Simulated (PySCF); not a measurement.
Distorted geometries of Tm(NC)3

Tm(NC)3 (singlet in the valence; each metal's 4f electrons, 12 of them, lie in its core potential, out of spins and levels). PySCF 2.14.0, RKS B3LYP, Tm lcecp-1-SVP with ECP58, N def2-SVP, C def2-SVP; non-relativistic Hamiltonian with scalar-relativistic core potentials where named; density fitting; no spin-orbit coupling. Relaxed geometry:

```xyz
7

Tm    0.0000    0.0000    0.0000
N     2.1711    0.0000    0.0000
C     3.3596    0.0000    0.0000
N    -1.0856    1.8802    0.0000
C    -1.6798    2.9095    0.0000
N    -1.0855   -1.8802    0.0000
C    -1.6798   -2.9095    0.0000
```

Question: Order these distorted geometries by energy above the relaxed one, lowest first.
A.
```xyz
7

Tm   -0.0523   -0.0710    0.2161
N     2.3199    0.0593   -0.0260
C     3.3626   -0.1126   -0.2529
N    -1.1112    1.9796   -0.0448
C    -1.6413    3.0427    0.0416
N    -1.2478   -1.9575    0.0485
C    -1.6299   -2.9405    0.0175
```
B.
```xyz
7

Tm   -0.0203    0.0660   -0.0314
N     2.1994   -0.0162    0.0547
C     3.3751   -0.0145    0.0045
N    -1.0644    1.8718   -0.0234
C    -1.7105    2.9060    0.0100
N    -1.0715   -1.8935   -0.0115
C    -1.7078   -2.9194   -0.0029
```
C.
```xyz
7

Tm   -0.0352    0.1031   -0.0024
N     2.1002   -0.1027    0.1618
C     3.3697   -0.0432   -0.0922
N    -1.0879    1.8650   -0.0696
C    -1.6948    2.8464    0.0097
N    -1.0437   -1.6864   -0.0450
C    -1.6083   -2.9822    0.0377
```

Answer: B (0.17 eV), C (2.52 eV), A (2.56 eV).

Question: Which forces (eV/Å) act in the one that lies 2.52 eV up?

Answer: 
```
Tm    1.84  -0.85   0.09
N     8.39   0.52  -1.61
C    -7.87  -0.40   1.62
N     0.65  -0.93  -0.29
C    -1.99   3.23   0.23
N    -5.64 -12.21   0.65
C     4.62  10.64  -0.69
```
Forces carry noise of the integration grid, about 0.01 to 0.03 eV/Å.

An lcecp potential fixes the number of 4f electrons, so in runs with it no electron can move into or out of that shell.

Cost: 4 timed runs behind this (inputs of 7 atoms) needed 5 to 22 s of wall time each, on 2 threads of Arm Neoverse V1. The hosts were shared, so the times are rough.
